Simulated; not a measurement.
Results of a calculation; reference values are marked as such.
Species: Sr III. Configuration: [Ar] 3d10 4s2 4p(up 3, down 3) (the NIST ground configuration). Code: a radial shooting solver on a logarithmic mesh with Libxc functionals. Model: scalar-relativistic Kohn-Sham, SCAN, spin-polarised, spherical densities, finite nucleus; meta-GGA in the generalised Kohn-Sham scheme; Fermi nuclear charge, rms radius 4.224 fm.

Normalised radial functions P(r) = r R(r), r in bohr:

r,3d,4s,4p
0.001502,0.0000,0.0363,0.0006
0.002241,0.0000,0.0518,0.0013
0.003316,0.0000,0.0723,0.0026
0.004907,0.0001,0.0988,0.0054
0.007263,0.0004,0.1304,0.0109
0.01075,0.0012,0.1634,0.0217
0.01591,0.0037,0.1874,0.0422
0.02354,0.0107,0.1832,0.0782
0.03512,0.0305,0.1210,0.1366
0.05197,0.0805,-0.0177,0.2112
0.07692,0.1957,-0.2060,0.2721
0.1138,0.4248,-0.3202,0.2471
0.1685,0.7897,-0.1756,0.0552
0.2493,1.2038,0.2370,-0.2667
0.369,1.4209,0.5067,-0.4434
0.5505,1.2141,0.1366,-0.1560
0.8146,0.7050,-0.6286,0.4685
1.206,0.2528,-0.9861,0.8864
1.784,0.0490,-0.6657,0.7484
2.641,0.0039,-0.2121,0.3302
3.908,0.0001,-0.0262,0.0667

3d: eigenvalue -143.92 eV, 0 radial nodes, <r> = 0.498 bohr, 90 % of the charge inside 0.807 bohr. 4s: eigenvalue -56.040 eV, 3 radial nodes at r = 0.0499, 0.202, 0.593 bohr, <r> = 1.36 bohr, 90 % of the charge inside 1.99 bohr. 4p: eigenvalue -37.149 eV, 2 radial nodes at r = 0.181, 0.613 bohr, <r> = 1.54 bohr, 90 % of the charge inside 2.30 bohr.

Timing: the calculation behind this took 0.38 s of wall time on one thread (processor not recorded).
